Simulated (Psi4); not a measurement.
BF, charge -1, doublet, at a GFN2-xTB geometry (the spin is typed, not shown lowest) (a gas-phase anion, which may not be bound at this level); Psi4 with MP2/6-31G.

A correct input:

Input for Psi4:
```
memory 2 GB

molecule mol {
-1 2
  B    -0.000000   -0.000000   -1.059676
  F     0.000000    0.000000    0.588709
}

set basis 6-31g
set reference uhf

energy('mp2')
print_variables()
```

It converges to -124.13886 Eh.

Edit:
```diff
 -1 2
-  B    -0.000000   -0.000000   -1.059676
-  F     0.000000    0.000000    0.588709
+B    -0.00000000   -0.00000000   -1.05967647
+F     0.00000000    0.00000000   -0.31790294
 }
```

Question: Predict the outcome of the edited job.

Answer: Atom 2 was placed far too close to atom 1. The run ends without an error, but with the wrong result: -122.77444 Eh against -124.13886 Eh for the correct input (856.2 kcal/mol). Signs: nuclear repulsion 32.10 Eh in place of 14.45 Eh; MP2 correlation energy -0.1363 Eh in place of -0.1635 Eh.

Edit:
```diff
 -1 2
-  B    -0.000000   -0.000000   -1.059676
-  F     0.000000    0.000000    0.588709
+B    -0.00000000   -0.00000000   -2.00249831
+F     0.00000000    0.00000000    1.11249906
 }
```

Question: What happens when this is run?

Answer: Coordinates in bohr were typed where the program reads ångström. The run ends without an error, but with the wrong result: -124.04296 Eh against -124.13886 Eh for the correct input (60.18 kcal/mol). Signs: nuclear repulsion 7.64 Eh in place of 14.45 Eh; MP2 correlation energy -0.1518 Eh in place of -0.1635 Eh.

Edit:
```diff
 set reference uhf
+set maxiter 2
```

Question: What happens when this is run?

Answer: maxiter is too small. The run doesn't converge: `Could not converge SCF iterations in 2 iterations.`.

Edit:
```diff
-energy('mp2')
+energy('m2p')
 print_variables()
```

Question: What does the program do after this edit?

Answer: The method is misspelt. The program stops before any SCF cycle: `psi4.driver.p4util.exceptions.MissingMethodError: Method=m2p is not available for any derivative level. Did you mean? mp2 mp3 mp4 efp mp5 mp6 mp7 mp8 mp9 mp20 mp21 mp22 mp23 mp24 mp25 mp26 mp27 mp28 mp29 zlp bop ms0 ms1 ms2 mvs ms2h m05 m06 m11 mp2d g2`.

Edit:
```diff
+symmetry d2h
 }
```

Question: What does the program do after this edit?

Answer: A point group was forced that the molecule lacks. The program stops before any SCF cycle: `Fatal Error: User specified point group (D2h) is not a subgroup of the highest`.
